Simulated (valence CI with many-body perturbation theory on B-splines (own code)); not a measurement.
## E1 transitions of Ra74+

Level of theory: configuration interaction combined with many-body perturbation theory (CI+MBPT): four valence electrons over a frozen Dirac-Fock core [Ne], radial functions for each j: 11 s, 11 p, 9 d, 7 f, 5 g, 2 h, 1 i, with the one-electron correlation potential Σ1, the two-electron term Σ2, the three-electron term Σ3, Breit, model QED; selected CI, second order for the rest (own B-spline code, finite nucleus).

The last digits are not significant, and no measured levels were compared; by estimate large intervals hold to a few tenths of a per cent, small ones and those within an open d or f shell to about a per cent.

Lines 101 to 150 of 268 in falling wavelength, among levels below 2489.0 eV, chosen from the strongest by gf and those to the six lowest levels. Wavelengths and rates use the calculated energies. Electric multipoles are in the length gauge, E1 and E2 with the static RPA response of the core. Weak lines are less certain than strong ones. Lines between different terms over intervals too small for the method are left out, as are lines whose strength nearly cancels. The highest levels of a list are the least certain.

Levels are named by their leading jj configuration (3d3/2^4 stands for four electrons in 3d with j = 3/2), which in mixed levels can hold well under half, so a name can repeat and another be missing. Letters in brackets count levels of one name in rising energy.

```tsv
λ vac (Å)	Upper	Lower	A (s⁻¹)	S (a.u.) with core polarisation	S without
25.36	(3s^2 3d3/2 3d5/2) J=4	(3s^2 3p3/2 3d3/2) J=3	7.72e+11	5.59e-02	5.65e-02
25.30	(3s^2 3p3/2 3d5/2) J=3	(3s^2 3p3/2^2) J=2	1.36e+12	7.60e-02	7.68e-02
25.10	(3s 3p1/2 3p3/2 3d5/2) J=4 [c]	(3s 3p1/2 3p3/2^2) J=3	5.55e+11	3.90e-02	3.94e-02
24.96	(3s 3p1/2 3p3/2 3d5/2) J=3 [b]	(3s 3p1/2 3p3/2^2) J=2 [a]	1.54e+11	8.28e-03	8.37e-03
24.90	(3s 3p1/2^2 3d5/2) J=2	(3s 3p1/2^2 3p3/2) J=2	1.07e+11	4.06e-03	4.10e-03
24.61	(3s^2 3p3/2 3d5/2) J=1	(3s^2 3p3/2^2) J=2	1.15e+11	2.54e-03	2.57e-03
24.14	(3s 3p1/2 3p3/2 3d5/2) J=3 [d]	(3s 3p1/2 3p3/2^2) J=3	7.54e+10	3.67e-03	3.71e-03
24.09	(3s 3p1/2 3p3/2 3d5/2) J=3 [c]	(3s 3p1/2 3p3/2^2) J=2 [a]	1.94e+11	9.38e-03	9.48e-03
21.83	(3s^2 3p3/2^2) J=2	(3s^2 3p1/2 3d3/2) J=2	6.79e+08	1.74e-05	1.77e-05
21.21	(3s^2 3p3/2^2) J=2	(3s 3p1/2^2 3p3/2) J=1	7.11e+09	1.67e-04	1.69e-04
20.33	(3s^2 3p3/2^2) J=0	(3s 3p1/2^2 3p3/2) J=1	5.99e+09	2.48e-05	2.51e-05
20.14	(3s^2 3p3/2^2) J=2	(3s 3p1/2^2 3p3/2) J=2	2.33e+09	4.70e-05	4.76e-05
12.18	(3s 3p1/2 3p3/2 3d3/2) J=2 [a]	(3s^2 3p1/2 3d3/2) J=2	1.35e+11	6.01e-04	6.09e-04
12.12	(3s 3p1/2 3p3/2^2) J=2 [a]	(3s^2 3p1/2 3p3/2) J=2	5.09e+10	2.24e-04	2.27e-04
12.09	(3s 3p1/2 3p3/2 3d5/2) J=2 [a]	(3s^2 3p1/2 3d5/2) J=2	1.14e+12	4.96e-03	5.02e-03
12.06	(3s 3p1/2 3p3/2 3d3/2) J=1 [a]	(3s^2 3p1/2 3d3/2) J=2	1.04e+11	2.71e-04	2.74e-04
11.99	(3s 3p1/2 3p3/2^2) J=2 [a]	(3s^2 3p1/2 3p3/2) J=1	2.29e+12	9.74e-03	9.85e-03
11.98	(3s 3p1/2 3p3/2 3d3/2) J=2 [a]	(3s 3p1/2^2 3p3/2) J=1	5.09e+11	2.16e-03	2.19e-03
11.98	(3s 3p1/2 3p3/2 3d3/2) J=3 [a]	(3s^2 3p1/2 3d3/2) J=2	1.05e+11	6.25e-04	6.33e-04
11.98	(3s 3p1/2 3p3/2 3d3/2) J=2 [c]	(3s^2 3p1/2 3d3/2) J=1	4.54e+11	1.92e-03	1.95e-03
11.90	(3s 3p1/2 3p3/2 3d3/2) J=0 [a]	(3s 3p1/2^2 3p3/2) J=1	1.61e+11	1.34e-04	1.36e-04
11.87	(3s 3p1/2 3p3/2 3d3/2) J=1 [a]	(3s 3p1/2^2 3p3/2) J=1	1.12e+07	2.78e-08	2.84e-08
11.84	(3s 3p1/2 3p3/2^2) J=3	(3s^2 3p1/2 3p3/2) J=2	1.63e+12	9.36e-03	9.47e-03
11.83	(3s 3p1/2 3p3/2 3d5/2) J=3 [b]	(3s^2 3p1/2 3d5/2) J=3	1.18e+12	6.77e-03	6.85e-03
11.82	(3p1/2^2 3p3/2^2) J=2	(3s^2 3p1/2 3d3/2) J=2	2.28e+11	9.29e-04	9.40e-04
11.78	(3s 3p1/2 3p3/2 3d5/2) J=4 [b]	(3s^2 3p1/2 3d5/2) J=3	6.44e+11	4.67e-03	4.73e-03
11.76	(3p1/2^2 3p3/2 3d3/2) J=2	(3s 3p1/2^2 3d3/2) J=2	6.00e+11	2.41e-03	2.44e-03
11.73	(3s 3p1/2 3p3/2 3d5/2) J=2 [b]	(3s^2 3p1/2 3d5/2) J=3	1.43e+12	5.68e-03	5.75e-03
11.63	(3s 3p1/2 3p3/2 3d5/2) J=3 [c]	(3s^2 3p1/2 3d5/2) J=3	3.66e+11	1.99e-03	2.02e-03
11.63	(3p1/2^2 3p3/2^2) J=2	(3s 3p1/2^2 3p3/2) J=1	3.11e+12	1.21e-02	1.22e-02
11.63	(3s 3p1/2 3p3/2 3d3/2) J=2 [a]	(3s 3p1/2^2 3p3/2) J=2	7.66e+10	2.97e-04	3.00e-04
11.62	(3s 3p1/2 3p3/2 3d3/2) J=2 [d]	(3s^2 3p1/2 3d3/2) J=1	6.99e+12	2.70e-02	2.74e-02
11.61	(3s 3p1/2 3p3/2 3d5/2) J=3 [c]	(3s^2 3p1/2 3d5/2) J=2	7.01e+12	3.79e-02	3.84e-02
11.60	(3s 3p1/2 3p3/2 3d5/2) J=4 [c]	(3s^2 3p1/2 3d5/2) J=3	4.39e+12	3.04e-02	3.08e-02
11.59	(3s 3p1/2 3p3/2 3d3/2) J=1 [d]	(3s^2 3p1/2 3d3/2) J=1	2.59e+12	5.97e-03	6.04e-03
11.59	(3s 3p1/2 3p3/2^2) J=0	(3s^2 3p1/2 3p3/2) J=1	2.77e+12	2.12e-03	2.15e-03
11.55	(3s 3p1/2 3p3/2 3d3/2) J=2 [b]	(3s^2 3p1/2 3d3/2) J=2	3.80e+12	1.44e-02	1.46e-02
11.54	(3s 3p1/2 3p3/2 3d3/2) J=0 [b]	(3s^2 3p1/2 3d3/2) J=1	5.09e+12	3.86e-03	3.91e-03
11.54	(3s 3p1/2 3p3/2 3d5/2) J=1 [b]	(3s^2 3p1/2 3d5/2) J=2	2.56e+12	5.81e-03	5.88e-03
11.53	(3s 3p1/2 3p3/2 3d3/2) J=1 [a]	(3s 3p1/2^2 3p3/2) J=2	1.63e+11	3.71e-04	3.76e-04
11.52	(3s 3p1/2 3p3/2^2) J=2 [b]	(3s^2 3p1/2 3p3/2) J=2	5.20e+12	1.96e-02	1.99e-02
11.49	(3s 3p1/2 3p3/2^2) J=1 [a]	(3s^2 3p1/2 3p3/2) J=2	1.53e+10	3.45e-05	3.48e-05
11.49	(3s 3p1/2^2 3p3/2) J=1	(3s^2 3p1/2^2) J=0	2.68e+12	6.02e-03	6.09e-03
11.47	(3p1/2^2 3p3/2 3d3/2) J=3	(3s 3p1/2^2 3d3/2) J=2	2.69e+12	1.40e-02	1.42e-02
11.46	(3p1/2^2 3p3/2 3d3/2) J=1	(3s 3p1/2^2 3d3/2) J=2	1.34e+12	2.99e-03	3.03e-03
11.45	(3s 3p1/2 3p3/2 3d3/2) J=3 [a]	(3s 3p1/2^2 3p3/2) J=2	1.91e+11	9.89e-04	1.00e-03
11.44	(3p1/2^2 3p3/2 3d3/2) J=0	(3s 3p1/2^2 3d3/2) J=1	2.03e+12	1.50e-03	1.52e-03
11.44	(3s 3p1/2 3p3/2 3d3/2) J=3 [b]	(3s^2 3p1/2 3d3/2) J=2	1.81e+12	9.39e-03	9.51e-03
11.43	(3p1/2^2 3p3/2^2) J=0	(3s 3p1/2^2 3p3/2) J=1	5.56e+12	4.10e-03	4.15e-03
11.40	(3s 3p1/2 3p3/2^2) J=2 [b]	(3s^2 3p1/2 3p3/2) J=1	2.82e+11	1.03e-03	1.05e-03
```

The calculation behind this took 3 min (wall time) on one thread of Arm Neoverse V2. The host was shared, so the time is rough.
